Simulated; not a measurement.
# Competing steps

Reactants: SiNH₅O ([NH2][SiH2][OH]) + CH₄ (brackets give SMILES or just the links). Saddle points were found for several chosen steps; others may exist. Gas-phase electronic energies, without zero-point energy, by CCSD(T) at an estimated basis limit (MP2 extrapolated from triple and quadruple zeta, plus CCSD(T) − MP2 in triple zeta); the program, def2-TZVPP and QZVPP, frozen cores, on PBE0-D4/def2-TZVP structures. Extrapolation: Hartree–Fock as exp(−7.88 √X), correlation as X^−2.97. No counterpoise correction.

(1) Rank the steps by the energy of their saddle points, lowest first, and give each saddle's height above the lowest. (To be estimated.)
A. four-centre ligand exchange, to CH₆OSi ([CH3][SiH2][OH]) + NH₃ (breaks or loosens C–H, N–Si; forms C–Si, H–N)
B. four-centre ligand exchange, to CH₇NSi ([CH3][SiH2][NH2]) + H₂O (breaks or loosens C–H, O–Si; forms C–Si, H–O)

(2) Does the lowest of these saddles lead to the lowest end structure (the products still in contact)? (A judgement: the text doesn't fix the answer.)

No T1 diagnostic of these runs exceeds 0.011.

For scale, one of the runs: CCSD(T)/def2-TZVPP, 261 basis functions, launched by `dft run in.yaml --threads 4 --pin off --events-out ev --progress --plain --max-ram 9574MiB`. Time: 2.9 min of wall clock on 4 CPU threads of an Intel Xeon; the host was shared. Peak host memory: 6.3 GiB.

Results:

(1) Computed: A (0.0 kJ/mol), B (15.2 kJ/mol). Heights count from the lowest.

The lowest of these saddles lies at 267.0 kJ/mol relative to the separated reactants.

(2) Computed: Yes. Relative to the separated reactants, the ends lie at 52.3 (CH₆OSi ([CH3][SiH2][OH]) + NH₃); 85.7 (CH₇NSi ([CH3][SiH2][NH2]) + H₂O) kJ/mol.
